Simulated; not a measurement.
Input:

```yaml
crystal:
  periodic: [false, false, false]
  atoms:
    - { symbol: Sn, position_ang: [0.0, 0.0, 0.0] }
    - { symbol: H, position_ang: [0.0, 0.0, 1.99] }
    - { symbol: H, position_ang: [1.6408, 0.0, -0.5794] }
    - { symbol: H, position_ang: [-0.8195, 1.4198, -0.5794] }
    - { symbol: H, position_ang: [-0.8195, -1.4198, -0.5794] }
    - { symbol: H, position_ang: [0.0, 0.0, 2.95] }
magnetization:
  spin_polarized: true
  initial_magnetization: 1
basis:
  gaussian: { orbitals: def2-SVP }
hamiltonian:
  xc: r2scan
relax:
  f_tol: 0.15
  max_steps: 25
  restrain:
    - { distance: [1, 5], at: 1.86, k: 30.0 }
    - { distance: [0, 1], at: 1.74, k: 30.0 }
```

Run as:

```bash
$ dft run input.yaml --threads 1 --pin off --max-ram 2048MiB --backend cpu --events-out ev --progress --plain --runs-dir out
```

Hardware: 1 thread of Arm Neoverse V1, on a shared host.

Task: Roughly how long does this run take, and how much memory?

Result: 15 s, with a peak of 0.14 GiB, for 4 ionic steps.
